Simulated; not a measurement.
**Worked example: the enthalpy of C3H7Br + C2H3F3 → C4H10 + CBrF3**

Species: C3H7Br (2-bromopropane) `CC(C)Br`, singlet; C2H3F3 (1,1,1-trifluoroethane) `CC(F)(F)F`, singlet; C4H10 `CC(C)C`, singlet; CBrF3 (bromofluoroform) `FC(F)(F)Br`, singlet. The partners trade Br for CH3; both sit on C, so the bond types are kept.

Shapes, held fixed at every level: PBE0-D4/def2-TZVP. Programs: an electronic-structure code. The zero-point and thermal terms to 298 K, harmonic and unscaled (PBE0-D4/def2-TZVP), stand in the table.

At SPW92/def2-TZVPP; 1 Eh = 2625.50 kJ/mol:

```
species   energy (Eh)  H(298 K) − E (kJ/mol)  tabulated ΔfH (kJ/mol)
 C3H7Br  -2688.046751                  264.0                   -99.4
 C2H3F3   -375.116915                  153.0                  -744.6
  C4H10   -156.979134                  362.7                  -135.4
  CBrF3  -2906.163397                   52.7                  -652.2
```

Task: Work out the reaction enthalpy at 298 K from the calculation and from the table of heats.

Result: 
1. Electronic: (-156.979134) + (-2906.163397) − [(-2688.046751) + (-375.116915)] = 0.021135 Eh = +55.5 kJ/mol.
2. Zero-point and thermal: (362.7) + (52.7) − [(264.0) + (153.0)] = -1.6 kJ/mol.
3. Computed ΔH = +53.9 kJ/mol.
4. From the heats of formation (Active Thermochemical Tables, CRC Handbook of Chemistry and Physics): (-135.4) + (-652.2) − [(-99.4) + (-744.6)] = +56.4 kJ/mol.
5. Computed less tabulated: -2.5 kJ/mol. Tabulated heats carry uncertainties of their own.

Relativity is left out for Br unless named.

Cost: 8 timed runs behind this (inputs of 5 to 14 atoms) took 0.7 s to 2.5 min of wall time each (median 14 s), on 2 to 4 threads of various Arm Neoverse and Intel Xeon processors (where recorded). Launch command of the longest: `dft run in.yaml --threads 4 --pin off --events-out ev --progress --plain --max-ram 10444MiB`. Some hosts were shared with other jobs. The program was a development build.
